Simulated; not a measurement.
Consider the redistribution: `CB([SiH3])Cl` + `C[O][Cd][NH2]` → `COB([SiH3])Cl` + `[CH3][Cd][NH2]`.

Gas-phase electronic energies from the program, PBE0-D4/def2-TZVP geometries. CBS: MP2 limit from def2 TZ/QZ plus the TZ coupled-cluster correction, frozen cores. DFT in def2-TZVPP. B3LYP here is the variant with VWN-RPA as its local correlation; programs differ in this. def2 core potentials past Kr. For Cd outer-core shells are correlated without core-valence functions, which leaves a few kJ/mol of doubt a bond. Each species was taken in one conformer, which may not be the lowest.

`CB([SiH3])Cl`:

```xyz
10

C     1.187    0.272    1.029
B     0.329    0.518   -0.242
Si   -1.278   -0.592   -0.781
Cl    0.734    1.851   -1.315
H     1.426   -0.791    1.144
H     0.565    0.515    1.902
H     2.102    0.863    1.084
H    -2.453    0.283   -1.045
H    -1.653   -1.591    0.259
H    -0.959   -1.329   -2.036
```

`C[O][Cd][NH2]`:

```xyz
9

C    -0.177    1.833   -0.937
O    -0.415    0.474   -1.167
Cd   -0.029   -0.910    0.174
N     0.375   -2.297    1.559
H    -0.757    2.240   -0.095
H    -0.472    2.395   -1.831
H     0.882    2.063   -0.747
H     1.047   -2.978    1.224
H    -0.454   -2.820    1.819
```

`COB([SiH3])Cl`:

Z-matrix (Å, degrees):
```
C
O 1 1.419
H 1 1.090 2 108.1
H 1 1.091 2 108.2 3 -118.0
H 1 1.090 2 111.7 3 121.0
B 2 1.335 1 126.9 3 -123.8
Cl 6 1.782 2 121.4 1 0.0
Si 6 2.023 2 120.6 1 -180.0
H 8 1.489 6 109.6 2 -120.5
H 8 1.489 6 109.6 2 121.4
H 8 1.487 6 112.1 2 0.4
```

`[CH3][Cd][NH2]`:

Cartesian coordinates in Å:
```
C -1.412 -0.566 -0.911
Cd 0.231 0.099 0.207
N 1.724 0.721 1.413
H -1.580 -1.630 -0.737
H -1.237 -0.410 -1.977
H -2.311 -0.021 -0.621
H 2.033 1.669 1.239
H 2.552 0.138 1.387
```

```tsv
level	ΔE (kcal/mol)	difference from CCSD(T)/CBS
PBE-D4	-28.8	1.1
r2SCAN-D4	-28.9	1.0
PBE0-D4	-29.5	0.4
B3LYP-D4	-29.6	0.3
ωB97X-V	-28.8	1.1
ωB97M-V	-30.3	-0.4
B2PLYP	-30.1	-0.2
PBE0	-29.5	0.4
B3LYP	-29.5	0.4
HF/def2-TZVPP	-28.2	1.7
MP2/def2-TZVPP	-32.4	-2.5
CCSD(T)/def2-TZVPP	-30.6	-0.7
HF/def2-QZVPP	-27.8	2.1
HF/CBS(def2)	-27.7	2.2
MP2/CBS(def2)	-31.6	-1.7
CCSD/CBS(def2)	-29.4	0.5
CCSD(T)/CBS	-29.9	0
```

Largest T1 diagnostic among the species: 0.016.

In def2-TZVPP, CCSD(T) changes the Hartree–Fock value by −2.4 kcal/mol (the triples alone add −0.4 kcal/mol) and MP2 changes it by −4.1 kcal/mol. From PBE to PBE0 (25 % exact exchange), in def2-TZVPP and without D4, ΔE moves by −0.8 kcal/mol.

CCSD(T)/CBS has its own doubt, a few kJ/mol and more with outer-core shells, so smaller differences from it don't rank the levels.

Wall-clock times of runs on species here (8 to 11 atoms): PBE-D4/def2-TZVPP single point (4 runs), 1.1 to 4.9 s each; B3LYP-D4/def2-TZVPP single point (4 runs), 1.5 to 10 s each; wB97X-V/def2-TZVPP single point (4 runs), 2.9 to 14 s each; wB97M-V/def2-TZVPP single point (4 runs), 3.6 to 20 s each; PBE0-D4/def2-TZVP relaxation (4 runs), 9.5 s to 4.2 min each; CCSD(T)/def2-TZVPP single point (4 runs), 38 s to 3.3 min each. They ran on 2 to 4 threads of Arm Neoverse V1 or Arm Neoverse V2 (where recorded). Some hosts were shared with other jobs. The program was a development build.
